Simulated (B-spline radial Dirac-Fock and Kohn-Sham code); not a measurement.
Scattering functions of Cf

System: the free californium atom, [Rn] 5f10 6d2 (an excited configuration).

Input file task.json (cfg lists n, l and occupation; rrms is the nuclear radius in fm):

```json
{"items": [{
  "Z": 98,
  "q": 0,
  "cfg": [[1, 0, 2], [2, 0, 2], [2, 1, 6], [3, 0, 2], [3, 1, 6], [3, 2, 10], [4, 0, 2], [4, 1, 6], [4, 2, 10], [4, 3, 14], [5, 0, 2], [5, 1, 6], [5, 2, 10], [5, 3, 10], [6, 0, 2], [6, 1, 6], [6, 2, 2]],
  "A": 251,
  "rrms": 5.8435,
  "do": ["scatter"],
  "s": [0.0, 0.05, 0.06, 0.08, 0.1, 0.12, 0.15, 0.19, 0.24, 0.29, 0.36, 0.45, 0.56, 0.69, 0.85, 1.06, 1.31, 1.63, 2.01, 2.5, 3.09, 3.84, 4.75],
  "pz": [0, 0.1, 0.14, 0.21, 0.3, 0.43, 0.62, 0.9, 1.3, 1.9, 2.7, 3.9, 5.6, 8.1, 12.0, 17.0, 24.0, 35.0, 51.0, 73.0, 110.0],
  "hv_scatter": [1000, 2000, 10000, 17479.3, 30000, 50000, 100000, 500000]
}]}
```

Command: `python xray_run.py task.json out`

Model: Dirac-Fock orbitals of the configuration average with a finite nucleus. Program: a radial B-spline solver. f₀ is the Fourier transform of the spherical electron density, S the Waller-Hartree incoherent function, and s = sin θ/λ. The electron scattering factor follows from the Mott-Bethe formula f_e = 0.023934 Å⁻¹·(Z − f₀)/s².

```
s (Å⁻¹)      f₀       S  f_e (Å)
      0  98.000   0.000        –
   0.05  96.304   2.184   16.240
   0.06  95.674   2.855   15.461
   0.08  94.265   4.210   13.966
    0.1  92.708   5.577   12.667
   0.12  91.031   6.960   11.583
   0.15  88.333   9.036   10.283
   0.19  84.510  11.689    8.944
   0.24  79.626  14.733    7.635
   0.29  74.904  17.545    6.573
   0.36  68.868  21.242    5.380
   0.45  62.238  25.589    4.227
   0.56  55.604  30.313    3.236
   0.69  49.272  35.319    2.450
   0.85  43.050  40.809    1.820
   1.06  36.711  47.088    1.306
   1.31  30.833  53.207    0.937
   1.63  24.835  58.988    0.659
   2.01  19.545  64.258    0.465
    2.5  15.443  69.974    0.316
   3.09  12.837  75.600    0.213
   3.84  10.399  80.687    0.142
   4.75   7.819  84.691    0.096
```

f₀ starts at the number of electrons, 98, and has fallen to half at s ≈ 0.70 Å⁻¹. The sum of ⟨r²⟩ over the electrons is 105.9 bohr². It fixes the forward electron scattering factor, f_e(0) = (a₀/3)Σ⟨r²⟩ = 18.686 Å.

Values without a named source are computed, but for edge energies of neutral atoms, which are taken from tables.
